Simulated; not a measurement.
Cu4+, 25 electrons, occupied as [Ar] 3d7.

Method: non-relativistic Kohn-Sham, BLYP, spin-polarised, spherical densities, point nucleus; open shells are filled with parallel spins first; computed with a radial shooting solver on a logarithmic mesh with Libxc functionals.

Energy parts (Ry):
| part | energy |
|---|---|
| total | -3272.02007 |
| kinetic | 3270.00068 |
| electron-nucleus | -7703.17758 |
| Hartree | 1291.62494 |
| exchange-correlation | -130.46812 |

Orbitals (lengths in bohr, moments of r in powers of bohr; r(max) is where P^2 peaks):
| orbital | occ. | eigenvalue (Ry) | <1/r> | r(max) |
|---|---|---|---|---|
| 1s up | 1 | -648.2671 | 28.51 | 0.03488 |
| 1s down | 1 | -648.2669 | 28.51 | 0.03488 |
| 2s up | 1 | -81.84259 | 6.188 | 0.1999 |
| 2s down | 1 | -81.68461 | 6.195 | 0.1997 |
| 2p up | 3 | -72.40530 | 6.152 | 0.1596 |
| 2p down | 3 | -72.28800 | 6.159 | 0.1594 |
| 3s up | 1 | -13.34149 | 2.001 | 0.6172 |
| 3s down | 1 | -13.05005 | 1.992 | 0.6181 |
| 3p up | 3 | -10.38033 | 1.885 | 0.6157 |
| 3p down | 3 | -10.09336 | 1.874 | 0.6171 |
| 3d up | 5 | -5.36028 | 1.607 | 0.5724 |
| 3d down | 2 | -5.08167 | 1.585 | 0.5771 |

The highest occupied level is 3d down at -69.140 eV. Virial ratio -V/T = 2.00062. The spin density at the nucleus is -0.701 e/bohr^3 (1s -0.041, 2s -1.816, 3s 1.157), a Fermi contact field of -36.7 T. Spin moment in Bohr magnetons: 3. The density falls to 0.001 e/bohr^3 at r = 2.43 bohr.

Run time: the run behind this took 0.11 s on one thread of AMD EPYC 7R43. The host was shared, so the time is rough.
